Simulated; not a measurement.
C2H6Al2Cl4, singlet, geometry from GFN2-xTB (such geometries of metal compounds can be far from the true shape); the program with PBE0/STO-3G.

Input for the program:
Input:
```yaml
crystal:
  periodic: [false, false, false]
  atoms:
    - {symbol: Al, position_ang: [1.28354974, -0.00405151, -0.04293520]}
    - {symbol: Al, position_ang: [-1.28327650, 0.00430630, -0.05042458]}
    - {symbol: C, position_ang: [0.00687997, 1.75758629, -0.39657645]}
    - {symbol: H, position_ang: [0.87197614, 2.30426671, 0.01970951]}
    - {symbol: H, position_ang: [-0.85705231, 2.30989658, 0.01466463]}
    - {symbol: H, position_ang: [0.01070645, 1.96950739, -1.47152813]}
    - {symbol: Cl, position_ang: [1.90567531, -0.01135752, 1.88696771]}
    - {symbol: Cl, position_ang: [2.56716234, -0.00392659, -1.61095405]}
    - {symbol: C, position_ang: [-0.00453054, -1.75539543, -0.40619720]}
    - {symbol: H, position_ang: [-0.87203976, -2.30432603, 0.00202799]}
    - {symbol: H, position_ang: [0.85698869, -2.30995590, 0.00707288]}
    - {symbol: H, position_ang: [-0.00206167, -1.96144605, -1.48229355]}
    - {symbol: Cl, position_ang: [-1.91668763, 0.00108843, 1.87581498]}
    - {symbol: Cl, position_ang: [-2.55768920, 0.01276038, -1.62590713]}
basis:
  gaussian:
    orbitals: STO-3G
    final_grid: {core_spheres: 14, valence_spheres: 28, degree: 59}
hamiltonian:
  xc: pbe0
```

Output, abridged:

```
Functional definition: PBE0
810 factors; integrals over basis functions are off by at most 6.0e-5 eV
mean field evaluation 1: about -64707.3785 eV, gradient 3.9e1 eV
mean field evaluation 2: about -64709.3615 eV, gradient 3.4e1 eV
mean field evaluation 4: about -64713.3470 eV, gradient 1.0e0 eV
mean field evaluation 8: about -64713.3096 eV, gradient 3.4e-3 eV
mean field -64713.30958074 eV, -2378.1702628355 hartree, gradient 1.5e-5 eV, S^2 0.000000; 0 other end points of the search recorded, 0 dependent functions left out
reference -64713.30960108 eV, -2378.1702635831 hartree; 56, 56 occupied and 14, 14 virtual orbitals, 810 factors
Total energy: -64713.30960108 eV, -2378.1702635831 hartree
```
